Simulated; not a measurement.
Q: All-electron atom: Lr in [Rn] 5f14 7s2 7p0.75 6d0.25 (fractional occupations, a model configuration). All-electron calculation, scalar-relativistic Kohn-Sham, PBE, spin-polarised, spherical densities, finite nucleus; open shells are filled with parallel spins first (spin-orbit coupling, left out, can overturn this in heavy ions); Fermi nuclear charge, rms radius 5.95 fm (estimated from 0.836 A^(1/3) + 0.57 fm). Program: a radial shooting solver on a logarithmic mesh with Libxc functionals. Some entries of the table are withheld. Estimate them.

orbital  occ.  eigenvalue (hartree)  <r^2> (bohr^2)  r(max) (bohr)
1s up       1             -5650.194       0.0001869       0.006493
1s down     1             -5650.194       0.0001869       0.006493
2s up       1             -1105.623        0.002748        0.04015
2s down     1             -1105.623        0.002748        0.04015
2p up       3             -875.8025        0.002640        0.03566
2p down     3             -875.8024        0.002640        0.03566
3s up       1             -288.8856         0.01768         0.1147
3s down     1             -288.8856         0.01768         0.1147
3p up       3             -226.6580         0.02000         0.1206
3p down     3             -226.6580         0.02000         0.1206
3d up       5             -181.8855         0.01685        0.09921
3d down     5             -181.8854         0.01685        0.09921
4s up       1             -78.27144         0.07974         0.2543
4s down     1             -78.27134         0.07974         0.2543
4p up       3             -58.04718         0.09656         0.2777
4p down     3             -58.04708         0.09656         0.2777
4d up       5             -40.98048          0.1042         0.2801
4d down     5             -40.98036          0.1042         0.2801
4f up       7             -24.05896         0.09721         0.2385
4f down     7             -24.05887         0.09721         0.2385
5s up       1             -18.35016          0.3204         0.5143
5s down     1             -18.34995          0.3204         0.5143
5p up       3             -11.80628          0.4181         0.5788
5p down     3             -11.80614          0.4181         0.5788
5d up       5              -5.87795          0.5595         0.6429
5d down     5              -5.87780          0.5594         0.6429
6s up       1              -2.66540           1.538          1.071
6s down     1              -2.66368           1.537          1.071
6p up       3              -1.16533           2.559          1.316
6p down     3              -1.16188           2.553          1.315
5f up       7              -0.50150           1.200         0.7624
5f down     7              -0.50042           1.196         0.7623
7s up       1              -0.23350           13.01            (1)
7s down     1              -0.21835           12.76            (2)
6d up    0.25              -0.09726           11.15          2.056
6d down     0              -0.08546           10.55          2.036
7p up    0.75              -0.06969             (3)          4.316
7p down     0              -0.05087             (4)          4.321

A: 
(1) 7s up r(max) (bohr): 2.869
(2) 7s down r(max) (bohr): 2.838
(3) 7p up <r^2> (bohr^2): 32.14
(4) 7p down <r^2> (bohr^2): 31.96

Time and hardware: the calculation behind this took 0.41 s (wall time) on one thread (processor not recorded).
